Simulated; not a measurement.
Reaction (substitution at a C–O bond): `BCCOC` + `C=C(N)[TeH]` → `C=C(N)[Te]C` + `BCCO`

Program: an electronic-structure code. Geometries: PBE0-D4/def2-TZVP. ΔE: electronic, gas phase. CCSD(T)/CBS adds triple-zeta CCSD(T) − MP2 to the extrapolated MP2 energy (def2 sets, frozen cores). Functionals use def2-TZVPP. Elements past krypton have def2 core potentials. For Te outer-core shells are correlated without core-valence functions, which leaves a few kJ/mol of doubt a bond. One conformer a species, not always the lowest.

| level | ΔE (kJ/mol) |
| --- | --- |
| PBE-D4 | -43.2 |
| r2SCAN-D4 | -42.1 |
| ωB97X-V | -38.2 |
| PBE | -41.0 |
| PBE0 | -40.9 |
| HF/def2-TZVPP | -28.2 |
| MP2/def2-TZVPP | -53.1 |
| SCS-MP2/def2-TZVPP | -46.7 |

What does CCSD(T)/CBS give? (Estimate.)

Computed: -50.8 kJ/mol. The listed levels differ from it by 7.6, 8.7, 12.6, 9.8, 9.9, 22.6, -2.3, 4.1 kJ/mol.

Largest T1 diagnostic among the species: 0.012.

The D4 term adds −3.9 kJ/mol with B3LYP and −2.0 kJ/mol with PBE0; it sums over pairs of atoms, weighted by their polarisabilities, and B3LYP, whose exchange is more repulsive, gets the larger term. In def2-TZVPP, CCSD(T) changes the Hartree–Fock value by −16.1 kJ/mol (the triples alone add −2.5 kJ/mol) and MP2 changes it by −24.9 kJ/mol.

CCSD(T)/CBS has its own doubt, a few kJ/mol and more with outer-core shells, so smaller differences from it don't rank the levels.

B3LYP here is the variant with VWN-RPA as its local correlation; programs differ in this.

Wall-clock times of runs on species here (9 to 14 atoms): PBE-D4/def2-TZVPP single point (4 runs), 1.6 to 13 s each; r2SCAN-D4/def2-TZVPP single point (4 runs), 2.4 to 18 s each; PBE0-D4/def2-TZVP relaxation (4 runs), 15 s to 3 min each; PBE0-D4/def2-TZVP vibrational analysis (2 runs), 74 s to 2.5 min each. They ran on 2 to 4 threads of various AMD EPYC, Arm Neoverse and Intel Xeon processors. The hosts were shared with other jobs. The program was a development build.
